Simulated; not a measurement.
Species: Rn30+. Configuration: [Kr] 4d10 4f10.

Method: scalar-relativistic Kohn-Sham, LDA (Slater exchange, VWN5 correlation), spin-polarised, spherical densities, finite nucleus; open shells are filled with parallel spins first (spin-orbit coupling, left out, can overturn this in heavy ions); Fermi nuclear charge, rms radius 5.6915 fm; computed with a radial shooting solver on a logarithmic mesh with Libxc functionals.

Energy parts (hartree):
| part | energy |
|---|---|
| total | -23100.5169 |
| kinetic | 26517.5270 |
| electron-nucleus | -55956.2263 |
| Hartree | 6707.6858 |
| exchange-correlation | -369.5034 |

Orbitals (lengths in bohr, moments of r in powers of bohr; <r^-3> diverges for s and p1/2):
orbital  occ.  eigenvalue (hartree)      <r>  <1/r>      <r^2>  <r^-3>
1s down     1             -3654.630  0.01505  109.1  0.0003157       -
1s up       1             -3654.629  0.01505  109.1  0.0003157       -
2s up       1             -694.4733  0.06328  25.69   0.004756       -
2s down     1             -694.4627  0.06328  25.69   0.004756       -
2p up       3             -594.7822  0.05800  22.18   0.004118   35840
2p down     3             -594.7733  0.05799  22.18   0.004118   35840
3s up       1             -196.4893   0.1630  9.526    0.03041       -
3s down     1             -196.3131   0.1629  9.532    0.03038       -
3p up       3             -168.2570   0.1656  8.522    0.03183    8501
3p down     3             -168.0760   0.1655  8.528    0.03179    8514
3d up       5             -141.1855   0.1502  7.966    0.02635    1000
3d down     5             -141.0427   0.1500  7.972    0.02630    1002
4s up       1             -71.53756   0.3492  4.232     0.1373       -
4s down     1             -71.28293   0.3494  4.227     0.1375       -
4p up       3             -61.99854   0.3700  3.810     0.1551    2308
4p down     3             -61.75789   0.3704  3.805     0.1554    2300
4d up       5             -51.63682   0.3791  3.487     0.1647   251.7
4d down     5             -51.40072   0.3797  3.481     0.1652   250.6
4f up       7             -40.59661   0.3669  3.197     0.1552   57.55
4f down     3             -40.33477   0.3678  3.191     0.1561   57.35
5s up       0             -35.37289   0.6585  2.166     0.4828       -
5s down     0             -35.25227   0.6598  2.160     0.4847       -
5p up       0             -31.69743   0.7027  1.986     0.5516   787.7
5p down     0             -31.59001   0.7043  1.981     0.5541   782.9

The highest occupied level is 4f down at -1097.6 eV. Spin moment in Bohr magnetons: 4. Summed over all electrons, <r^2> = 4.961 bohr^2, which gives a Langevin (diamagnetic) susceptibility term of -3.93 x 10^-6 cm^3/mol. The spin density at the nucleus is -45.44 e/bohr^3 (1s 0.03, 2s -12.05, 3s -74.73, 4s 41.31). For comparison, the ionisation energy in NIST's Atomic Spectra Database is 1110 eV (theoretical). In exact Kohn-Sham theory the highest level is minus the ionisation energy, but local and semilocal functionals leave it too shallow, through self-interaction and a potential that decays too fast; potentials with the right tail come closer. The density falls to 0.001 e/bohr^3 at r = 1.17 bohr. The electron density at the nucleus is 4.07e+06 e/bohr^3 (large components only).

The calculation behind this took 0.22 s of wall time on one thread (processor not recorded).
